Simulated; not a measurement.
(ClBe-mu-Me)2 (C2H6Be2Cl2), 12 atoms. Hardware: 4 threads of Arm Neoverse V1 on a shared host.

Correlated methods freeze 12 core orbitals.

Problem. How many basis functions does each of these runs have, and roughly what does it cost? PBE-D4/def2-SVP, charge 0 singlet, relaxation, 7 steps; CCSD(T)/def2-SVP, charge 0 singlet, energy, from earlier orbitals; PBE0-D4/def2-SVP, charge 0 singlet, energy, from earlier orbitals; MP2/def2-TZVP, charge 0 singlet, energy, from earlier orbitals; B97M-V/def2-TZVP, charge 0 singlet, energy, from earlier orbitals; r2SCAN-D4/def2-TZVP, charge 0 singlet, energy, from earlier orbitals; PBE0-D4/def2-TZVP, charge 0 singlet, energy, from earlier orbitals; PBE-D4/def2-TZVP, charge 0 singlet, energy and forces, from earlier orbitals; PBE-D4/def2-SVP, charge 0 singlet, energy, from earlier orbitals; HF/def2-TZVP, charge 0 singlet, energy, from earlier orbitals; B2PLYP/def2-TZVP, charge 0 singlet, energy, from earlier orbitals.

Solution. Other jobs shared the machine, so times can vary by a factor of up to 3. A dash marks memory too small to be measured apart from the calling script's.

| run | functions | fitting or Cholesky vectors | wall time | peak host memory (GiB) |
| --- | --- | --- | --- | --- |
| PBE-D4/def2-SVP, charge 0 singlet, energy, from earlier orbitals | 112 | 1322 | 1.3 s | – |
| PBE0-D4/def2-SVP, charge 0 singlet, energy, from earlier orbitals | 112 | 1180 | 1.7 s | – |
| HF/def2-TZVP, charge 0 singlet, energy, from earlier orbitals | 210 | 1694 | 2 s | 0.56 |
| MP2/def2-TZVP, charge 0 singlet, energy, from earlier orbitals | 210 | 1418 | 2.6 s | – |
| PBE-D4/def2-TZVP, charge 0 singlet, energy and forces, from earlier orbitals | 210 | 1418 | 2.9 s | – |
| PBE0-D4/def2-TZVP, charge 0 singlet, energy, from earlier orbitals | 210 | 1442 | 3.7 s | 0.56 |
| r2SCAN-D4/def2-TZVP, charge 0 singlet, energy, from earlier orbitals | 210 | 1418 | 5.5 s | – |
| B2PLYP/def2-TZVP, charge 0 singlet, energy, from earlier orbitals | 210 | 1418 | 6 s | – |
| PBE-D4/def2-SVP, charge 0 singlet, relaxation, 7 steps | 112 | 1322 | 8 s | – |
| CCSD(T)/def2-SVP, charge 0 singlet, energy, from earlier orbitals | 112 | 1180 | 9.5 s | 0.59 |
| B97M-V/def2-TZVP, charge 0 singlet, energy, from earlier orbitals | 210 | 1418 | 11 s | – |
